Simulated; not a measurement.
Input (RPA@PBE/def2-QZVPP):
A basis named .json is the Basis Set Exchange file of that set.

Input:
```yaml
crystal:
  periodic: [false, false, false]
  atoms:
    - {symbol: Si, position_ang: [-1.50778772, 0.13774757, 0.35054881]}
    - {symbol: As, position_ang: [0.78599117, -0.10273817, -0.21715900]}
    - {symbol: H, position_ang: [-2.31214413, -0.74463328, -0.52616254]}
    - {symbol: H, position_ang: [-1.95116584, 1.54029198, 0.15906993]}
    - {symbol: H, position_ang: [-1.74116208, -0.24603510, 1.76427665]}
    - {symbol: H, position_ang: [1.17579141, 0.91227013, 0.86137954]}
basis:
  gaussian:
    orbitals: def2-QZVPP.json
hamiltonian:
  xc: pbe
magnetization: {spin_polarized: true, initial_magnetization: 1}
correlation: {method: rpa, electrons: outside_noble_gas}
```

Output:

```
Functional definition: PBE
integrals: 0.96 GiB planned
1693 factors; integrals over basis functions are off by at most 9.9e-4 eV
mean field: 1.70 GiB planned
mean field evaluation 1: about -68770.3027 eV, gradient 1.7e1 eV
mean field evaluation 2: about -68770.2953 eV, gradient 1.7e1 eV
mean field evaluation 4: about -68771.7209 eV, gradient 4.8e0 eV
mean field evaluation 8: about -68771.8385 eV, gradient 7.4e-2 eV
mean field evaluation 16: about -68771.8385 eV, gradient 5.4e-5 eV
mean field -68771.83849218 eV, -2527.3184493612 hartree, gradient 3.4e-6 eV, S^2 0.753504; 0 other end points of the search recorded, 0 dependent functions left out
19 core orbitals not correlated
reference -68721.49478409 eV, -2525.4683522130 hartree; 7, 6 occupied and 253, 254 virtual orbitals, 1693 factors
Total energy: -68736.33531545 eV, -2526.0137316814 hartree
```

It need not be the lowest isomer of its formula.
